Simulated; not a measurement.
Born–Oppenheimer molecular dynamics of C₂H₈FNSi (13 atoms, charge 0, multiplicity 1). It starts from a relaxed structure.

All numbers below come from an electronic-structure code, UKS PBE0-D4/STO-3G.

```json
{
  "ensemble": "NVT, Langevin thermostat",
  "time step": "0.5 fs",
  "steps asked": "209",
  "set temperature": "3000 K",
  "friction": "0.05 /fs",
  "masses": "H 10 u",
  "seed": "248807"
}
```

First frame:

```xyz
13
Properties=species:S:1:pos:R:3
N 0.841 0.803 2.007
C 0.388 -0.198 0.963
F 1.485 -1.001 0.636
C -0.215 0.443 -0.336
Si -0.607 -0.826 -1.664
H -0.045 1.297 2.300
H 1.352 1.554 1.466
H -0.402 -0.818 1.460
H 0.498 1.183 -0.724
H -1.126 0.987 -0.057
H -1.300 -0.181 -2.754
H -1.454 -1.857 -1.114
H 0.607 -1.421 -2.166
```

Task: What does the run give?

Result: All steps were run.

```yaml
steps_done: 209
time_covered: 104.5 fs
mean_temperature_over_the_second_half: 2668 K
spread_of_the_potential_energy_over_the_second_half: 50.7 meV per atom
mean_potential_energy_of_the_second_half_above_the_start: 280.9 meV per atom
```

The mean temperature of the second half is 11 % below the set value. A run of 0.1 ps of so small a system gives no equilibrium averages. Limits of this set-up: minimal basis.

Task: What happens to the structure?

Result: The same pairs are bonded in the first frame and the last. Pairs count as bonded within 1.25 times the sum of covalent radii (0.12 Å more for H–H). Another seed would give other details.

Task: How do temperature and energy run in time?

Result: 
```
time (fs)  T (K)  potential energy less start (eV)
      0.0   2769                             0.000
      5.0   2000                             1.781
     10.0   1868                             2.678
     15.0   2408                             2.107
     20.0   1986                             2.416
     25.0   2764                             1.615
     30.0   2209                             2.315
     35.0   1602                             2.843
     40.0   2431                             2.471
     45.0   2796                             2.949
     50.0   2693                             3.511
     55.0   2118                             3.961
     60.0   2798                             3.038
     65.0   2860                             2.377
     70.0   2097                             3.795
     75.0   3367                             2.782
     80.0   2315                             3.954
     85.0   2603                             3.951
     90.0   3232                             4.777
     95.0   2261                             4.370
    100.0   2443                             3.599
```

Run time: 13 min on 1 thread of Arm Neoverse V1, on a shared host, peak memory 0.14 GiB.
